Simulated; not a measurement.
Reaction (ligand exchange at the Si–O bond): `C[O][Ga]([Br])[O][SiH3]` + `C=C[Si](N)(O)Cl` → `C=C[Si](N)(Cl)O[SiH3]` + `C[O][Ga]([OH])[Br]`

Gas-phase electronic energies from the program, PBE0-D4/def2-TZVP geometries. CCSD(T)/CBS adds triple-zeta CCSD(T) − MP2 to the extrapolated MP2 energy (def2 sets, frozen cores). Functionals use def2-TZVPP. B3LYP here is the variant with VWN-RPA as its local correlation; programs differ in this. For Br, Ga outer-core shells are correlated without core-valence functions, which leaves a few kJ/mol of doubt a bond. Scalar relativity is left out up to krypton. Each species was taken in one conformer, which may not be the lowest.

**Question.** Is it downhill or uphill in electronic energy at CCSD(T)/CBS, and by how much? (Estimate.)

**Answer.** The program gave: Downhill: ΔE = -9.7 kJ/mol.

**Question.** What do these levels give: PBE-D4, r2SCAN-D4, ωB97X-V, ωB97M-V, PBE, B3LYP, MP2/def2-TZVPP, SCS-MP2/def2-TZVPP, CCSD/def2-TZVPP, HF/def2-QZVPP, MP2/CBS(def2), CCSD/CBS(def2)? (Best estimate.)

**Answer.** The program gave: PBE-D4 -10.2, r2SCAN-D4 -9.4, ωB97X-V -10.1, ωB97M-V -10.5, PBE -8.5, B3LYP -8.8, MP2/def2-TZVPP -8.5, SCS-MP2/def2-TZVPP -7.9, CCSD/def2-TZVPP -7.5, HF/def2-QZVPP -7.1, MP2/CBS(def2) -10.7, CCSD/CBS(def2) -9.7 kJ/mol.

Largest T1 diagnostic among the species: 0.012.

Wall times of runs on species here (9 to 15 atoms): PBE-D4/def2-TZVPP single point (4 runs), 2.7 to 7 s each on 2 threads, plus one NVIDIA H100 GPU for 3 of the runs; PBE0-D4/def2-TZVP vibrational analysis, 9.2 min on one NVIDIA H100 GPU, with 2 threads. The processor was AMD EPYC 7R13 (where recorded). Some hosts and some GPUs were shared with other jobs. The program was a development build.
